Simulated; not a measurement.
Geometry optimisation, RKS PBE0/def2-SVP.

input.yaml

```yaml
crystal:
  periodic: [false, false, false]
  atoms:
    - { symbol: B, position_ang: [-1.6208, 1.2599, 0.2749] }
    - { symbol: B, position_ang: [-0.7173, -0.0438, 0.4264] }
    - { symbol: C, position_ang: [0.7042, -0.0866, -0.2468] }
    - { symbol: "N", position_ang: [1.431, -1.3766, 0.0028] }
    - { symbol: F, position_ang: [1.5205, 0.899, 0.3108] }
    - { symbol: H, position_ang: [-2.7469, 1.3411, 0.7448] }
    - { symbol: H, position_ang: [-1.2472, 2.245, -0.3325] }
    - { symbol: H, position_ang: [-1.0921, -0.9576, 1.0134] }
    - { symbol: H, position_ang: [0.653, 0.1121, -1.2843] }
    - { symbol: H, position_ang: [0.8572, -2.1021, -0.5452] }
    - { symbol: H, position_ang: [2.3237, -1.3473, -0.3438] }
basis:
  gaussian: { orbitals: def2-SVP }
hamiltonian:
  xc: pbe0
relax:
  f_tol: 0.015
  max_steps: 40
```

Launched with:

```bash
$ dft run input.yaml --threads 2 --pin off --max-ram 3072MiB --backend cpu --events-out ev --progress --plain --runs-dir out
```

Task: Where does it end, and by what steps?

Result: It did not converge within its limit. After 39 steps the energy has fallen by 1.649 eV; H8 moved furthest, 2.05 Å.

```csv
step,energy less start (eV),largest force component (eV/Å),accepted
0,0.0000,5.342,yes
2,-0.7300,0.538,yes
4,-0.9196,0.878,yes
6,-1.2138,0.845,yes
8,-1.4017,0.394,yes
10,-1.4350,0.282,yes
12,-1.4530,0.213,yes
14,-1.4622,0.158,yes
16,-1.4697,0.235,yes
18,-1.4824,0.134,yes
20,-1.5603,1.193,yes
22,-1.6284,0.385,yes
24,-1.6395,0.059,yes
26,-1.6400,0.016,yes
28,-1.6406,0.052,yes
30,-1.6410,0.121,yes
32,-1.6418,0.101,yes
34,-1.6430,0.134,yes
36,-1.6432,0.389,no
38,-1.6459,0.259,no
39,-1.6489,0.119,yes
```

```xyz
11
Properties=species:S:1:pos:R:3
B -1.465 1.121 0.561
B -0.881 -0.093 -0.402
C 0.694 -0.193 -0.577
N 1.187 -1.273 0.188
F 1.288 1.047 -0.224
H -1.556 1.014 1.766
H -1.801 2.188 0.093
H -1.560 -0.912 -0.980
H 0.969 -0.356 -1.635
H 1.010 -1.161 1.184
H 2.181 -1.439 0.047
```

The run took 82 s on 2 threads of Arm Neoverse V2, with other jobs on the host, peak memory 0.19 GiB.
